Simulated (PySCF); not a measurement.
**Computed data sheet: `CCO[Si@H](P)[AsH2]`**

Compound: C2H10AsOPSi.
Numbering: `[CH3:1][CH2:2][O:3][Si@H:4]([PH2:5])[AsH2:6]` (hydrogens: H7, H8, H9 on C1; H10, H11 on C2; H12 on Si4; H13, H14 on P5; H15, H16 on As6)

PBE0-D3(BJ)/def2-SVP geometry optimisation, gas phase (PySCF):

```yaml
Point_group: C1
Rotational_constants_A_B_C: 1.662, 0.803, 0.584 GHz
```

From CAM-B3LYP/def2-SVPD ground state, ΔSCF and vertical TDDFT (core frozen in the response) (PySCF):

```yaml
Dipole_moment: 1.48 D
HOMO_energy: -8.63 eV
LUMO_energy: 0.63 eV
HOMO–LUMO_gap: 9.26 eV
Lowest_singlet_excitation: 6.07 eV (204 nm, f = 0.011)
Strongest_line_among_the_10_lowest_singlet_transitions: S5 at 6.85 eV (181 nm, f = 0.320)
Lowest_triplet_excitation_Tamm–Dancoff: 5.41 eV
Static_isotropic_polarisability: 117.9 au
Vertical_ionisation_energy: 9.34 eV
Electronic_spatial_extent_⟨r²⟩_about_the_centre_of_nuclear_charge: 1883 bohr²
```

KT3/pcSseg-1 ground state and GIAO shieldings, non-relativistic (PySCF):

```yaml
13C_chemical_shifts_computed_TMS_as_zero_by_class: 64.9 (C2), 20.7 (C1) ppm
1H_chemical_shifts_computed_TMS_as_zero_by_class: 6.74 (H12), 3.66 (H10), 3.64 (H11), 1.80 (H15/H16), 1.67 (H13/H14), 1.27 (H7/H8/H9) ppm
Isotropic_shieldings_of_nuclei_other_than_C_and_H_by_class: 271 (O3), 343 (Si4), 573 (P5), 1881 (As6) ppm
```

Monoisotopic mass from the formula: 183.9454 u.

The largest Löwdin shares of the HOMO are 0.42 on As6, 0.22 on P5, 0.18 on Si4 and 0.05 on O3. With B = h/(8π²I), that is 505.379 GHz u Å² over I, the principal moments of inertia are 304.1, 629.0 and 865.4 u Å² (most abundant isotopes). The ΔSCF ionisation energy exceeds −ε(HOMO) by 0.71 eV with CAM-B3LYP. A dipole of 1.48 D is allowed in C1, and pure rotational transitions are dipole-allowed. The principal polarisabilities are 100.4, 119.5 and 134.0 au; their mean is the isotropic value. The rotational constants make it an asymmetric top with κ = (2B − A − C)/(A − C) = -0.59, nearer the prolate limit (−1). The polarisability is 17.48 Å³ as a volume (1 au = 0.148185 Å³), or 1.28 au for each of the 92 electrons.

The calculation is non-relativistic and has no spin–orbit coupling, an omission that weighs most on arsenic. Atoms bound to As lack the heavy atom's spin–orbit term in their shielding, so their NMR values are less reliable. NMR classes are plain means over equivalent atoms (diastereotopic ones count apart unless rotation or inversion swaps them), as if these changed places fast; in this geometry the members of some classes differ.

The values belong to the conformer `[CH3:1][CH2:2][O:3][Si@H:4]([PH2:5])[AsH2:6]`: C1–C2–O3–Si4 172°, C2–O3–Si4–P5 -46°, H–P5–Si4–O3 -174°, H–P5–Si4–O3 93°, H–As6–Si4–O3 -166°, H–As6–Si4–O3 -74°.

Wall times with 16 atoms in the input: KT3/pcSseg-1 NMR shielding, 36 s; PBE0-D3(BJ)/def2-SVP geometry optimisation, 2.5 min; TDDFT CAM-B3LYP/def2-SVPD, 6 min. They ran on one thread (processor not recorded). This isn't a like-for-like benchmark.
